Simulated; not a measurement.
Reactions of C₂H₇ClO₂Si (`CO[SiH](Cl)OC`).

Program: an electronic-structure code. Geometries: PBE0-D4/def2-TZVP. ΔE: electronic, gas phase. CCSD(T)/CBS adds triple-zeta CCSD(T) − MP2 to the extrapolated MP2 energy (def2 sets, frozen cores). This one scheme is used for every species, atoms too. No spin–orbit coupling; open shells (•) take unrestricted orbitals. Spin–orbit coupling would lower the free atoms: a little for Cl. def2 core potentials past Kr. Bonds to Ge, I are less sure, by a few kJ/mol each and by 10 to 20 or more in all where they break to atoms, as the def2 sets lack core-valence functions. Scalar relativity is left out up to krypton. Each species was taken in one conformer, which may not be the lowest.

**Question.** Order these by ΔE at CCSD(T)/CBS, lowest first. (An estimate is asked.)
A. `CO[SiH](Cl)OC` + HI → `CO[SiH](Cl)I` + CH₃OH
B. `CO[SiH](Cl)OC` + `C#N` → `CO[SiH](Cl)C#N` + CH₃OH
C. `CO[SiH](Cl)OC` + `CN[SiH](N)F` → `CN(C)[SiH](N)F` + `CO[SiH](O)Cl`
D. `CO[SiH](Cl)OC` → Cl• + `CO[SiH]OC`•
E. `CO[SiH](Cl)OC` + `O[SiH](Cl)[GeH3]` → `CO[Si@H](Cl)[Si@H](O)Cl` + `C[O][GeH3]`
F. `CO[SiH](Cl)OC` + `O[SiH3]` → `CO[SiH](Cl)O[SiH3]` + CH₃OH
G. `CO[SiH](Cl)OC` + H₂ → `CO[SiH2]Cl` + CH₃OH
H. `CO[SiH](Cl)OC` + H₂S → `CO[SiH](S)Cl` + CH₃OH

**Answer.** C (-7.8 kcal/mol), F (-5.3 kcal/mol), A (+6.6 kcal/mol), H (+12.5 kcal/mol), B (+17.5 kcal/mol), G (+22.6 kcal/mol), E (+27.0 kcal/mol), D (+121.9 kcal/mol).

Largest T1 diagnostic: 0.014, for `C#N`.

Wall-clock times of runs on species here: PBE0-D4/def2-TZVP vibrational analysis (12 runs), 0.15 s to 4.9 min each. They ran on 2 to 4 threads of various AMD EPYC, Arm Neoverse and Intel Xeon processors (where recorded), plus one NVIDIA H100 GPU for one of the runs. Some shared hosts and GPUs; development build.
